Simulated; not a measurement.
Cd I, configuration [Kr] 4d10 5s2. All-electron calculation, scalar-relativistic Kohn-Sham, BLYP, spin-polarised, spherical densities, point nucleus. Program: a radial shooting solver on a logarithmic mesh with Libxc functionals.

Normalised radial functions P(r) = r R(r), r in bohr:

```
   r/bohr * 4p, o 4d, + 5s (the largest magnitude, 1.17, reaches the edge; | marks zero, & curves that meet)
 0.001049                             &
 0.001211                             &
 0.001398                             &
 0.001615                             &
  0.00188                             &+
 0.002171                             &+
 0.002508                             &+
 0.002896                             &+
 0.003345                             &+
 0.003863                             &+
 0.004461                             &+
 0.005152                             &+
 0.005998                             &+
 0.006927                             o&
 0.007999                             o&
 0.009238                             o*+
  0.01067                             o*+
  0.01232                             o &
  0.01423                             o &
  0.01643                             o &
  0.01913                             o +*
   0.0221                             o+  *
  0.02552                             o+   *
  0.02947                             o+   *
  0.03403                             +o    *
  0.03931                             +o     *
  0.04539                            +|o      *
  0.05242                            +| o      *
  0.06103                           + | o       *
  0.07048                          +  |  o      *
   0.0814                          +  |   o    *
  0.09401                          +  |    o  *
   0.1086                           + |    *o
   0.1254                           + | *     o
   0.1448                           * +        o
   0.1672                       *     |+        o
   0.1947                   *         |  +       o
   0.2248                *            |   +      o
   0.2597              *              |   +     o
   0.2999               *             |   +   o
   0.3463                   *         |  + o
      0.4                         *   |&
   0.4619                         o + |   *
   0.5335                    o   +    |           *
    0.621               o       +     |                   *
   0.7172           o          +      |                        *
   0.8283        o               +    |                          *
   0.9566       o                  +  |                         *
    1.105        o                    |+                     *
    1.276         o                   |    +            *
    1.473            o                |        +   *
    1.702               o             |       *   +
    1.981                  o          |    *        +
    2.288                     o       |  *           +
    2.642                       o     |*             +
    3.051                         o   |*           +
    3.524                          o  *          +
     4.07                           o *        +
      4.7                            o*      +
    5.428                             &   +
    6.319                             &  +
    7.298                             & +
    8.428                             &+
    9.734                             &
```

4p: eigenvalue -66.779 eV, 2 radial nodes at r = 0.136, 0.430 bohr, <r> = 0.960 bohr, 90 % of the charge inside 1.42 bohr. 4d: eigenvalue -11.566 eV, 1 radial node at r = 0.415 bohr, <r> = 1.29 bohr, 90 % of the charge inside 2.07 bohr. 5s: eigenvalue -5.650 eV, 4 radial nodes at r = 0.0381, 0.152, 0.413, 1.07 bohr, <r> = 2.90 bohr, 90 % of the charge inside 4.42 bohr.

Time and hardware: the calculation behind this needed 0.31 s on one thread (processor not recorded).
